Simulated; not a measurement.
A nudged elastic band was laid between two geometries of GaH4N + H2 (8 atoms, charge 0, multiplicity 1).

All numbers below come from RKS r2SCAN-D4/def2-SVP.

```json
{
  "movable images": "7",
  "climbing image": "yes",
  "spring": "5.0 eV/Å²",
  "optimiser": "quadratic models (default)",
  "start path": "through a guess of the saddle point",
  "force threshold": "0.05 eV/Å",
  "iteration limit": "60",
  "end points": "relaxed"
}
```

Initial state:

```xyz
8
Properties=species:S:1:pos:R:3
Ga -0.548 0.641 -0.735
N 1.181 0.353 -0.273
H -1.119 -0.262 -1.868
H -1.294 1.761 0.046
H -0.503 -1.385 1.436
H -1.180 -1.648 1.661
H 1.784 -0.337 -0.708
H 1.678 0.877 0.440
```

Final state:

```xyz
8
Properties=species:S:1:pos:R:3
Ga -1.094 0.142 -0.251
N 0.996 -0.130 0.229
H -1.043 -0.282 -1.769
H -1.212 1.680 0.079
H 1.120 -0.815 0.976
H -1.710 -0.880 0.778
H 1.522 -0.459 -0.581
H 1.422 0.745 0.539
```

Question: Which bonds break or form, and what moves?

Answer: Bonds broken: H5–H6. Bonds formed: Ga1–H6, N2–H5. GaH4N + H2 becomes GaH6N.

Question: Give the energies along the band, and the barrier.

Answer: It converged. The highest image is number 4 of 0 to 8, 76.7 kJ/mol above the first end and 151.5 kJ/mol above the last; the last end lies 74.8 kJ/mol below the first. A vibrational analysis at the climbing image gives one clearly imaginary mode, 1144i cm⁻¹: a first-order saddle point. The orbitals stay closed-shell, which can raise the energy where a bond breaks towards radicals; this wasn't checked here.

| image | path coordinate (Å) | energy (kJ/mol) | H5–H6 (Å) | Ga1–H6 (Å) | N2–H5 (Å) |
| --- | --- | --- | --- | --- | --- |
| 0 | 0.00 | 0.0 | 0.76 | 3.37 | 2.96 |
| 1 | 0.50 | 0.3 | 0.76 | 2.94 | 2.90 |
| 2 | 1.01 | 6.0 | 0.76 | 2.60 | 2.49 |
| 3 | 1.52 | 32.3 | 0.79 | 2.22 | 1.99 |
| 4 | 2.02 | 76.7 | 0.97 | 1.87 | 1.47 |
| 5 | 2.42 | 12.6 | 1.39 | 1.70 | 1.12 |
| 6 | 2.83 | -47.5 | 1.87 | 1.60 | 1.03 |
| 7 | 3.23 | -69.0 | 2.36 | 1.58 | 1.02 |
| 8 | 3.63 | -74.8 | 2.84 | 1.58 | 1.02 |

Question: What is the geometry of the highest image?

Answer: 
```xyz
8
Properties=species:S:1:pos:R:3:forces:R:3
Ga -0.798 0.334 -0.430 0.04 -0.01 0.02
N 1.062 -0.023 0.120 -0.02 0.02 -0.02
H -1.218 -0.411 -1.730 0.00 0.00 0.00
H -1.387 1.636 0.185 0.00 0.00 0.00
H 0.009 -0.768 0.822 -0.02 0.00 0.00
H -0.943 -0.944 0.924 0.01 0.00 0.00
H 1.691 -0.517 -0.512 -0.01 -0.01 0.00
H 1.586 0.694 0.620 -0.01 0.00 0.01
```

Question: What are the harmonic wavenumbers there?

Answer: 1144i, 296, 420, 538, 585, 626, 679, 723, 772, 868, 1379, 1493, 1718, 1940, 1997, 2010, 3526, 3636 cm⁻¹.

The band took 9 iterations and of the order of 4 core-minutes.

Time of the run: 2.1 min on 2 threads of Arm Neoverse V1, on a shared host, peak memory 0.15 GiB.
